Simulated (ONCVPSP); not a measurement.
## PBEsol ONCV dataset for Al (Z = 13), scalar-relativistic all-electron reference.

Input for ONCVPSP 4.0.1:

```
# ATOM AND REFERENCE CONFIGURATION
# atsym  z   nc   nv     iexc    psfile
  Al 13.00    1    4  -116133      upf
#
#   n    l    f
    1    0    2.00
    2    0    2.00
    2    1    6.00
    3    0    2.00
    3    1    1.00
#
# PSEUDOPOTENTIAL AND OPTIMIZATION
# lmax
    2
#
#   l,   rc,      ep,       ncon, nbas, qcut
    0    1.00    0.00    4    7   12.70
    1    0.85    0.00    4    9   12.50
    2    0.80    0.31    3    6   11.60
#
# LOCAL POTENTIAL
# lloc, lpopt,  rc(5),   dvloc0
    4    5    0.65    1.00
#
# VANDERBILT-KLEINMAN-BYLANDER PROJECTORs
# l, nproj, debl
    0    2    0.40
    1    2    0.70
    2    2    3.60
#
# MODEL CORE CHARGE
# icmod, fcfact, rcfact
    3    1.50    1.35
#
# LOG DERIVATIVE ANALYSIS
# epsh1, epsh2, depsh
   -5.00    5.00    0.04
#
# OUTPUT GRID
# rlmax, drl
    6.00    0.01
#
# TEST CONFIGURATIONS
# ncnf
    4
# nvcnf
#   n    l    f
    4
    2    0    2.00
    2    1    6.00
    3    0    2.00
    3    1    0.00
#
    4
    2    0    2.00
    2    1    6.00
    3    0    1.00
    3    1    0.00
#
    4
    2    0    2.00
    2    1    6.00
    3    0    0.00
    3    1    0.00
#
    4
    2    0    2.00
    2    1    6.00
    3    0    0.00
    3    1    3.00
#
```

Command:

```bash
oncvpsp.x < Al.dat > Al.out
```

The program printed (shortened: citation, most of the input echo, consistency checks and plot data are left out):

```
ONCVPSP  (Optimized Norm-Conservinng Vanderbilt PSeudopotential)
scalar-relativistic version 4.0.1

#   n    l    f        energy (Ha)
    1    0    2.00    -5.5411865E+01
    2    0    2.00    -3.9633103E+00
    2    1    6.00    -2.5555277E+00
    3    0    2.00    -2.8352285E-01
    3    1    1.00    -9.8840271E-02

Reference configufation results
  iterations    25
  all-electron total energy (Ha)   -2.42196117D+02

Begin loop to  construct optimized pseudo wave functions
and semi-local pseudopoentials for all angular momenta

Calculating optimized projector #   1

 for l=   0

    Fraction of norm inside rc  0.905020
    Optimizing pswf for qcut=  12.69 a_B^-1,  ecut=  80.48 Ha
    Residual kinetic energy error=  2.42D-07 Ha

    Energy error per electron        Cutoff
         Ha          eV             Ha
         0.01000     0.27211       18.43
         0.00100     0.02721       39.88
         0.00010     0.00272       56.51
         0.00001     0.00027       67.05

Calculating optimized projector #   2

 for l=   0

    Fraction of norm inside rc  0.032821
    Optimizing pswf for qcut=  12.69 a_B^-1,  ecut=  80.48 Ha
    Residual kinetic energy error=  4.22D-07 Ha

    Energy error per electron        Cutoff
         Ha          eV             Ha
         0.01000     0.27211       13.07
         0.00100     0.02721       19.92
         0.00010     0.00272       50.38
         0.00001     0.00027       65.74

Calculating optimized projector #   1

 for l=   1

    Fraction of norm inside rc  0.815077
    Optimizing pswf for qcut=  12.51 a_B^-1,  ecut=  78.22 Ha
    Residual kinetic energy error=  1.30D-03 Ha

    Energy error per electron        Cutoff
         Ha          eV             Ha
         0.01000     0.27211       65.56
         0.00100     0.02721       82.46
         0.00010     0.00272      348.74
         0.00001     0.00027      416.90

Calculating optimized projector #   2

 for l=   1

    Fraction of norm inside rc  0.017701
    Optimizing pswf for qcut=  12.51 a_B^-1,  ecut=  78.22 Ha
    Residual kinetic energy error=  1.07D-04 Ha

    Energy error per electron        Cutoff
         Ha          eV             Ha
         0.01000     0.27211       46.07
         0.00100     0.02721       64.41
         0.00010     0.00272       78.62
         0.00001     0.00027      157.40

   Wellstate for l =  2  n =  3
     eigenvalue =   0.3100
     asymptotic potential =   0.8100
     half-point radius =  4.8977

   Wellstate for l =  2  n =  4
     eigenvalue =   3.9100
     asymptotic potential =   4.4100
     half-point radius =  1.9941

Calculating optimized projector #   1

 for l=   2

    Fraction of norm inside rc  0.004135
    Optimizing pswf for qcut=  11.61 a_B^-1,  ecut=  67.42 Ha
    Residual kinetic energy error=  4.27D-06 Ha

    Energy error per electron        Cutoff
         Ha          eV             Ha
         0.01000     0.27211        7.90
         0.00100     0.02721       22.98
         0.00010     0.00272       43.76
         0.00001     0.00027       61.09

Calculating optimized projector #   2

 for l=   2

    Fraction of norm inside rc  0.077281
    Optimizing pswf for qcut=  11.61 a_B^-1,  ecut=  67.42 Ha
    Residual kinetic energy error=  2.58D-04 Ha

    Energy error per electron        Cutoff
         Ha          eV             Ha
         0.01000     0.27211       37.54
         0.00100     0.02721       57.18
         0.00010     0.00272       74.83
         0.00001     0.00027      148.27

Construct Vanderbilt / Kleinmman-Bylander projectors

B matrix Hermiticity error, ll=   0
   1   2    2.9609E-04

  Orthonormal projector coefficients  1.1222E+01  1.7873E+00

B matrix Hermiticity error, ll=   1
   1   2    1.3995E-04

  Orthonormal projector coefficients -1.1752E+01 -4.6660E+00

B matrix Hermiticity error, ll=   2
   1   2    2.3234E-05

  Orthonormal projector coefficients -7.2952E+00 -1.7304E+00

Model core correction analysis
  based on d2Exc/dn_idn_j

d2excae - all-electron derivatives

   -7.560785D-02   -6.881335D-02   -3.800258D-03   -1.688257D-03
   -6.881442D-02   -7.390994D-02   -4.320225D-03   -2.289503D-03
   -3.800004D-03   -4.319987D-03   -3.746766D-02   -2.794587D-02
   -1.688336D-03   -2.289636D-03   -2.794506D-02   -2.897847D-02

d2excps - pseudofunction derivatives with no core correction

   -7.732720D-02   -7.262930D-02   -4.089291D-03   -1.936026D-03
   -7.262993D-02   -7.474788D-02   -4.448077D-03   -2.295777D-03
   -4.089387D-03   -4.447850D-03   -3.749154D-02   -2.795632D-02
   -1.936133D-03   -2.295923D-03   -2.795551D-02   -2.897812D-02

rms 2nd derivative error    1.438347E-03

rmatch, rhocmatch    0.2094   83.0049

Teter function model core charge with specified parameters

d2excps - pseudofunction derivatives with core correction

   -7.308055D-02   -7.190888D-02   -3.791474D-03   -1.906133D-03
   -7.190880D-02   -7.405959D-02   -4.401105D-03   -2.269283D-03
   -3.791174D-03   -4.400874D-03   -3.747060D-02   -2.795436D-02
   -1.906207D-03   -2.269434D-03   -2.795355D-02   -2.897710D-02

rms 2nd derivative error    1.266795E-03

Pseudoatom total energy  -80.095579

Diagnostic tests using Vanderbilt-Kleinman-Bylander pseudopotentials
  1 or more projectors used as specified by nproj input data

   l    rcore       rmatch      e in        delta e   norm test  slope test

   0   1.0036768   1.0341506  -3.9633103   0.0000035   1.0001506   1.0001493
   0   1.0036768   1.0341506  -0.2835229   0.0000083   1.0000595   1.0000493

   1   0.8539814   0.8799101  -2.5555277  -0.0000362   1.0001422   1.0001759
   1   0.8539814   0.8799101  -0.0988403   0.0000060   1.0000901   1.0001003

   2   0.8043936   0.8288167   0.3100000  -0.0001373   1.0001316   1.0001316
   2   0.8043936   0.8288167   3.9100000  -0.0000196   1.0002219   1.0002219

 Testing for bound ghosts
   n   l    E NL Schr. Eq   E Basis Diag.   E Cutoff

   1   0       -3.963307       -3.963260    187.78
   2   0       -0.283515        0.071768    187.78

   2   1       -2.555564       -2.553907    541.88
   3   1       -0.098834        0.820052    541.88

 Testing for highly-localized positive-energy ghosts
       l    <radius>/rc     E Basis Diag.   E Cutoff

Test configuration 0

   n   l     f        eae           eps        diff
   1   0  2.0000  -55.41186529
   2   0  2.0000   -3.96331035   -3.96330683    3.52D-06
   2   1  6.0000   -2.55552771   -2.55556390   -3.62D-05
   3   0  2.0000   -0.28352285   -0.28351460    8.25D-06
   3   1  1.0000   -0.09884027   -0.09883423    6.04D-06

    Total energies and differences
      AE_ref= -2.42196117D+02  AE_tst= -2.42196117D+02  dif=  0.00D+00
      PS_ref= -8.00955790D+01  PS_tst= -8.00955790D+01  dif=  1.14D-13
      PSP excitation error= -1.14D-13

Test configuration 1

   n   l     f        eae           eps        diff
   1   0  2.0000  -55.72368339
   2   0  2.0000   -4.26961474   -4.26950212    1.13D-04
   2   1  6.0000   -2.86222184   -2.86169884    5.23D-04
   3   0  2.0000   -0.54295255   -0.54293360    1.90D-05

    Total energies and differences
      AE_ref= -2.42196117D+02  AE_tst= -2.41985320D+02  dif=  2.11D-01
      PS_ref= -8.00955790D+01  PS_tst= -7.98847909D+01  dif=  2.11D-01
      PSP excitation error=  9.12D-06

Test configuration 2

   n   l     f        eae           eps        diff
   1   0  2.0000  -56.18811980
   2   0  2.0000   -4.72014152   -4.72091942   -7.78D-04
   2   1  6.0000   -3.31272871   -3.31242254    3.06D-04
   3   0  1.0000   -0.86914416   -0.86917690   -3.27D-05

    Total energies and differences
      AE_ref= -2.42196117D+02  AE_tst= -2.41280807D+02  dif=  9.15D-01
      PS_ref= -8.00955790D+01  PS_tst= -7.91802568D+01  dif=  9.15D-01
      PSP excitation error= -1.17D-05

Test configuration 3

psatom: WARNING lschvkbb convergence error n,l,iter=   3   1   4
ea(ii),et,emin,emax -1.068841E-01 -1.175725E-01 -1.175725E-01 -1.175725E-01
run_config: WARNING for fully non-local PS atom, stg. 1
 WARNING no output for configuration 4

Test configuration 4

   n   l     f        eae           eps        diff
   1   0  2.0000  -55.54393606
   2   0  2.0000   -4.09229561   -4.09360933   -1.31D-03
   2   1  6.0000   -2.68346535   -2.68513979   -1.67D-03
   3   1  3.0000   -0.14210431   -0.14211059   -6.28D-06

    Total energies and differences
      AE_ref= -2.42196117D+02  AE_tst= -2.41813724D+02  dif=  3.82D-01
      PS_ref= -8.00955790D+01  PS_tst= -7.97131767D+01  dif=  3.82D-01
      PSP excitation error= -9.33D-06
```

The run took about 5.6 s on one core of a shared server CPU.
